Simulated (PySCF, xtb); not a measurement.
ethylene glycol (C2H6O2), SMILES C(CO)O. One conformer was computed; it need not be the lowest.

Harmonic wavenumbers (cm⁻¹) from GFN2-xTB (xtb 6.7.1) at its own minimum, in rising order: 119, 284, 309, 446, 492, 878, 909, 1052, 1074, 1125, 1145, 1217, 1240, 1314, 1339, 1366, 1461, 1472, 2882, 2896, 2914, 2990, 3524, 3577.

Problem. What does B3LYP-D3(BJ)/def2-SVP in PySCF give at its own minimum? (The exact figures need the calculation; the answer reports its results.)

Solution. 179, 276, 334, 489, 542, 890, 905, 1080, 1095, 1138, 1180, 1259, 1287, 1380, 1419, 1452, 1483, 1494, 2968, 2978, 3027, 3082, 3773, 3844. Paired by order, the mean absolute difference is 65 cm⁻¹ and the zero-point energies are 51.5 and 53.7 kcal/mol.
